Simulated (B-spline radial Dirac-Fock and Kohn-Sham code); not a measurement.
## Core-level shifts of dubnium with charge state

Model: Dirac-Fock (average of configuration) total-energy differences with a finite nucleus, the Breit interaction including its frequency dependence, and self-energy and vacuum-polarisation corrections. Program: an atomic code on a B-spline grid. Each ion is free and in its tabulated ground configuration. Electron correlation is not included.

Reference: Db⁶⁷⁺, [Kr] 4d2, with K (1s) 164997.5 eV, L2 (2p1/2) 35124.7 eV, M1 (3s) 12536.8 eV, M2 (3p1/2) 12086.6 eV, N1 (4s) 5935.4 eV. Shifts from it, in eV (a dash: the subshell is empty, belongs to an open shell averaged over j, or its hole state is left out as unreliable):

| ion | configuration | K (1s) | L2 (2p1/2) | M1 (3s) | M2 (3p1/2) | N1 (4s) |
| --- | --- | --- | --- | --- | --- | --- |
| Db⁶⁸⁺ | [Kr] 4d1 | +132.7 | +131.5 | +116.0 | +117.5 | +92.4 |
| Db⁶⁹⁺ | [Ar] 3d10 4s2 4p6 | ? | ? | ? | ? | ? |
| Db⁷⁰⁺ | [Ar] 3d10 4s2 4p5 | +417.1 | +400.7 | +349.6 | +353.3 | +273.2 |
| Db⁷¹⁺ | [Ar] 3d10 4s2 4p4 | +568.7 | +538.2 | +467.0 | +471.4 | +361.5 |
| Db⁷²⁺ | [Ar] 3d10 4s2 4p3 | +721.5 | – | +585.0 | – | +450.3 |
| Db⁷³⁺ | [Ar] 3d10 4s2 4p2 | +875.6 | +815.8 | +703.8 | +709.7 | +539.4 |

Task: Give the missing shifts for Db⁶⁹⁺.

Result: K (1s) +266.7, L2 (2p1/2) +264.3, M1 (3s) +233.0, M2 (3p1/2) +235.8, N1 (4s) +185.4 (eV).

Values without a named source are computed, but for edge energies of neutral atoms, which are taken from tables.
